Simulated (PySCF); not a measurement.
CH9ClOSi3, SMILES C[Si@@H](Cl)[SiH2][SiH2]O. Heavy atoms are numbered as in [CH3:1][Si@@H:2]([Cl:3])[SiH2:4][SiH2:5][OH:6]. Hydrogens are named by the atom that carries them.

The structure is a stationary point at PBE0-D3(BJ)/def2-SVP. The structure was generated by enumeration; whether it is a known compound was not checked. The values are those of a single conformer.

Calculation: r2SCAN/def2-TZVP in PySCF.

ESP charges are fitted to the potential on shells at 1.4 to 2.0 van der Waals radii. Atomic charges (e), one atom of each kind:

| atom | ESP fit | IAO | Löwdin | meta-Löwdin |
|---|---|---|---|---|
| C1 (CH3) | -0.69 | -0.74 | -0.46 | -0.60 |
| Si2 (SiH) | 0.40 | 0.72 | -0.11 | 0.62 |
| Cl3 | -0.20 | -0.34 | 0.19 | -0.32 |
| Si4 (SiH2) | 0.03 | 0.10 | 0.07 | 0.06 |
| Si5 (SiH2) | 0.42 | 0.76 | 0.04 | 0.66 |
| O6 (OH) | -0.62 | -0.80 | -0.15 | -0.75 |
| H on C1 | 0.19 | 0.17 | 0.13 | 0.14 |
| H on Si2 | -0.08 | -0.12 | -0.03 | -0.10 |
| H on Si4 | -0.02 | -0.08 | -0.02 | -0.06 |
| H on Si5 | -0.10 | -0.14 | -0.04 | -0.11 |
| H on O6 | 0.42 | 0.37 | 0.18 | 0.35 |

Problem. Give the Mayer and Wiberg (Löwdin basis) orders of the bonds. (An estimate is asked for; the answer gives what the named calculation found.)

Solution. 
| bond | Mayer | Wiberg |
|---|---|---|
| C1–Si2 | 1.00 | 1.26 |
| Si2–Cl3 | 1.07 | 1.73 |
| Si2–Si4 | 0.93 | 1.08 |
| Si4–Si5 | 0.94 | 1.11 |
| Si5–O6 | 1.16 | 1.68 |
